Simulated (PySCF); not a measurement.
Calculation: B3LYP-D3(BJ)/def2-TZVP // PBE0-D4/def2-SVP (PySCF). All species are isolated molecules in the gas phase. One relaxed conformer stands for a flexible species; it need not be the lowest. B3LYP has the VWN-RPA correlation part, as in Gaussian. Delta-SCF ions had no search for a lower state. 

Reference species (SMILES): `COc1cc2cccccc-2c1` (C–O–C–C torsion 0°) (neutral, multiplicity 1).

- vertical ionisation energy (Delta-SCF): 7.25 eV
- S1 oscillator strength: 0.005

Changed species: `COc1ccc2cccc-2cc1` (C–O–C–C torsion 0°).

**Question.** What does the change do to the vertical ionisation energy (Delta-SCF) and S1 oscillator strength?

**Answer.** the vertical ionisation energy (Delta-SCF) drops by 0.14 eV, to 7.11 eV; the S1 oscillator strength is nearly the same.
